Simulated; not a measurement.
Values are calculated unless marked as measured or tabulated.
Problem. Mean orbital radii <r> (bohr) of the thorium ion Th+, [Rn] 6d1 7s2, of relativity; Dirac values are averaged over j with weights 2j + 1. Spin-unpolarised spherical Kohn-Sham, BLYP, point nucleus unless stated (finite: rms radius 5.7848 fm), a radial shooting solver on a logarithmic mesh with Libxc functionals. A level marked "c x" has the speed of light scaled by that factor and shares open shells by 2j + 1; other Dirac levels either fill j = l - 1/2 first or share by 2j + 1.

| shell | non-rel. |
|---|---|
| 4s | 0.3766 |
| 4p | 0.3765 |
| 4d | 0.3740 |
| 4f | 0.3637 |
| 5s | 0.7850 |
| 5p | 0.8210 |
| 5d | 0.9207 |
| 6s | 1.718 |
| 6p | 1.916 |
| 6d | 2.670 |
| 7s | 4.119 |
| 7p (empty) | 4.913 |

Give the values at the level "Dirac, c x 1.25".

Solution. 
shell       Dirac, c x 1.25  change of magnitude (%)
4s                   0.3490                    -7.33
4p                   0.3627                    -3.68
4d                   0.3718                    -0.58
4f                   0.3679                    +1.15
5s                   0.7319                    -6.76
5p                   0.7963                    -3.00
5d                   0.9261                    +0.59
6s                    1.606                    -6.51
6p                    1.878                    -1.97
6d                    2.787                    +4.36
7s                    3.888                    -5.60
7p (empty)            4.881                    -0.66

Cost: of two timed runs behind this, the shorter took 0.17 s of wall time and the longer 0.24 s, on one thread (processor not recorded).
